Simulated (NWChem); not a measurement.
|  | SMILES | formula | geometry optimised at |
|---|---|---|---|
| A | [F][HfH2][F] | HfH2F2 | PBE0/def2-SVP |
| B | [F][GeH] | GeHF, singlet | PBE0/def2-SVP |
| C | [Sn]([Br])[F] | SnBrF, singlet | PBE0/def2-SVP |
| D | [SiH3][BiH2] | SiBiH5 | PBE0/def2-SVP |

Q: Rank by lowest singlet excitation energy, lowest first, as NWChem gives it at CAM-B3LYP/def2-SVP, TDA; def2 core potentials past Kr.

A: B (3.06 eV), C (4.00 eV), A (4.80 eV), D (5.96 eV)
